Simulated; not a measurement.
Rh4+, configuration [Kr] 4d5.

All-electron calculation, scalar-relativistic Kohn-Sham, BP86, spin-polarised, spherical densities, finite nucleus; open shells are filled with parallel spins first (spin-orbit coupling, left out, can overturn this in heavy ions); Fermi nuclear charge, rms radius 4.4945 fm. Program: a radial shooting solver on a logarithmic mesh with Libxc functionals.

Energy parts (eV):
part                       energy
total                 -130104.947
kinetic                134746.773
electron-nucleus      -311825.672
Hartree                 50727.841
exchange-correlation    -3753.888

Orbitals (lengths in bohr, moments of r in powers of bohr):
\begin{tabular}{lrrrrr}
orbital & occ. & eigenvalue (eV) & <1/r> & <r^2> & <r> \\ \hline
1s down & 1 & -23096.86 & 47.05 & 0.001438 & 0.03263 \\
1s up & 1 & -23096.85 & 47.05 & 0.001438 & 0.03263 \\
2s up & 1 & -3395.651 & 10.65 & 0.02374 & 0.1419 \\
2s down & 1 & -3394.703 & 10.65 & 0.02374 & 0.1419 \\
2p up & 3 & -3048.877 & 10.32 & 0.01869 & 0.1237 \\
2p down & 3 & -3048.159 & 10.32 & 0.01869 & 0.1237 \\
3s up & 1 & -651.3020 & 3.712 & 0.1746 & 0.3906 \\
3s down & 1 & -650.8153 & 3.711 & 0.1745 & 0.3905 \\
3p up & 3 & -537.3692 & 3.535 & 0.1772 & 0.3904 \\
3p down & 3 & -536.8148 & 3.535 & 0.1770 & 0.3903 \\
3d up & 5 & -355.3180 & 3.308 & 0.1639 & 0.3702 \\
3d down & 5 & -354.4573 & 3.308 & 0.1636 & 0.3701 \\
4s up & 1 & -136.7251 & 1.418 & 1.058 & 0.9677 \\
4s down & 1 & -132.5970 & 1.427 & 1.050 & 0.9636 \\
4p up & 3 & -104.0082 & 1.282 & 1.262 & 1.053 \\
4p down & 3 & -99.6880 & 1.289 & 1.257 & 1.050 \\
4d up & 5 & -56.3234 & 1.011 & 1.965 & 1.299 \\
4d down & 0 & -51.9790 & 1.006 & 2.019 & 1.313 \\
5s up & 0 & -41.2584 & 0.5835 & 5.689 & 2.256 \\
5s down & 0 & -38.9123 & 0.5604 & 6.069 & 2.331 \\
5p up & 0 & -32.7668 & 0.5110 & 7.394 & 2.568 \\
\end{tabular}

The highest occupied level is 4d up at -56.323 eV. The electron density at the nucleus is 1.239e+05 e/bohr^3 (large components only). Summed over all electrons, <r^2> = 22.70 bohr^2, which gives a Langevin (diamagnetic) susceptibility term of -18 x 10^-6 cm^3/mol. For comparison, the ionisation energy in NIST's Atomic Spectra Database is 63 eV (theoretical). In exact Kohn-Sham theory the highest level is minus the ionisation energy, but local and semilocal functionals leave it too shallow, through self-interaction and a potential that decays too fast; potentials with the right tail come closer. The spin density at the nucleus is -4.683 e/bohr^3 (1s -0.084, 2s -1.803, 3s 0.733, 4s -3.529). Spin moment in Bohr magnetons: 5. The density falls to 0.001 e/bohr^3 at r = 2.95 bohr.

Run time: the run behind this took 0.18 s (wall time) on one thread (processor not recorded).
